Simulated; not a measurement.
Reactions of `[OH][GeH]([SH])[SeH]`.

Gas-phase electronic energies from the program, PBE0-D4/def2-TZVP geometries. CCSD(T)/CBS is the MP2 limit (def2-TZVPP, def2-QZVPP) plus CCSD(T) − MP2 in def2-TZVPP, frozen cores. This one scheme is used for every species. Functionals use def2-TZVPP. Elements past krypton have def2 core potentials. For Ga, Ge, In, Se outer-core shells are correlated without core-valence functions, which leaves a few kJ/mol of doubt a bond. Scalar relativity is left out up to krypton. Each species was taken in one conformer, which may not be the lowest.

```
                                                                                     reaction  PBE-D4 (kcal/mol)  CCSD(T)/CBS(def2) (kcal/mol)
                       `[OH][GeH]([SH])[SeH]` + `B[SiH2]C` → `[OH][GeH2][SeH]` + `B[SiH](C)S`               -1.3                          -1.8
  `[OH][GeH]([SH])[SeH]` + `[CH2]1[AlH][SiH2]1` → `[SeH][SiH]1[CH2][AlH]1` + `[OH][GeH2][SH]`               -1.4                          -1.5
`[OH][GeH]([SH])[SeH]` + `[F][Ga]([F])[SiH3]` → `[OH][GeH]([SiH3])[SH]` + `[F][Ga]([F])[SeH]`               -3.0                          -4.2
                   `[OH][GeH]([SH])[SeH]` + `FB[SiH3]` → `FB([SiH3])[SeH]` + `[OH][GeH2][SH]`               -5.1                          -4.1
                                   `[OH][GeH]([SH])[SeH]` + BH₃ → `B[SeH]` + `[OH][GeH2][SH]`               -9.9                          -8.3
                             `[OH][GeH]([SH])[SeH]` + `NBO` → `NB(O)[SeH]` + `[OH][GeH2][SH]`                6.9                           6.1
                             `[OH][GeH]([SH])[SeH]` + `FBF` → `FB(F)[SeH]` + `[OH][GeH2][SH]`                3.2                           4.0
            `[OH][GeH]([SH])[SeH]` + `[F][InH][Cl]` → `[F][In]([Cl])[SeH]` + `[OH][GeH2][SH]`               -7.7                          -9.6
```

Largest T1 diagnostic: 0.015, for `[F][InH][Cl]`.

Wall times of runs on species here (4 to 11 atoms): PBE-D4/def2-TZVPP single point (20 runs), 0.65 to 7 s each on 2 to 4 threads; CCSD(T)/def2-QZVPP single point (5 runs), 4.6 s to 3.2 min each on 2 threads, plus one NVIDIA H100 GPU for 2 of the runs; PBE0-D4/def2-TZVP relaxation (20 runs), 2 s to 2.2 min each on 2 to 4 threads; PBE0-D4/def2-TZVP vibrational analysis (17 runs), 3.5 s to 5.8 min each on 2 to 4 threads. They ran on various AMD EPYC, Arm Neoverse and Intel Xeon processors (where recorded). Some hosts and some GPUs were shared with other jobs. The program was a development build.
